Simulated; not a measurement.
Ideal-gas functions of `FC[SiH](F)F` at 800 K and 1 bar, from a frequency run at PBE0-D4/def2-TZVP.

Molar mass 100.12 g/mol, point group C1 (symmetry number 1), electronic degeneracy 1, moments of inertia 78.106, 190.629, 244.234 u Å². Harmonic wavenumbers (cm⁻¹, unscaled): 70, 140, 263, 286, 360, 683, 760, 815, 855, 906, 971, 1076, 1243, 1325, 1457, 2291, 3044, 3098.

Use S(trans) = R[1.5 ln M + 2.5 ln T − 1.1517]; rotational temperatures θ = 24.2544 K / I; S(rot) = R[ln(√π/σ · √(T³/θAθBθC)) + 1.5]; for each mode x = 1.438777 ν̃/T, S = R[x/(eˣ − 1) − ln(1 − e⁻ˣ)] and H = RT x/(eˣ − 1); 1 cm⁻¹ = 0.0119627 kJ/mol; R = 8.31446 J/(mol·K).

Q: By hand: the entropy, in J/(mol·K).

A: Translation 186.8. Rotation: θ = 0.3105, 0.1272, 0.0993 K, giving 123.6. Vibration, mode by mode: 25.55, 19.80, 14.62, 13.93, 12.07, 7.11, 6.33, 5.84, 5.51, 5.12, 4.66, 4.01, 3.17, 2.82, 2.34, 0.70, 0.23, 0.21, in all 134.0. Electronic 0.0. Sum 444.4 J/(mol·K).

Q: By hand: H − E and G − E in kJ/mol, counted from the electronic energy.

A: Zero-point energy ½ × 19643 × 0.0119627 = 117.5; thermal vibration 52.1; translation, rotation and pV give 4 RT = 26.6. H − E = 196.2 kJ/mol, and G − E = 196.2 − 800 × 444.4/1000 = -159.3 kJ/mol.

Vibration gives 30 % of the entropy, 45.4 J/(mol·K) of it from the modes under 150 cm⁻¹: soft modes count most, and the harmonic formula is weakest for them. The sum counts one conformer and one mirror image; others add a mixing term.

Wall-clock times of runs on this molecule (8 atoms): PBE0-D4/def2-TZVP relaxation, 30 s; PBE0-D4/def2-TZVP vibrational analysis, 2.2 min. They ran on 2 threads of Arm Neoverse V1. The hosts were shared, so the times are rough. The program was a development build.
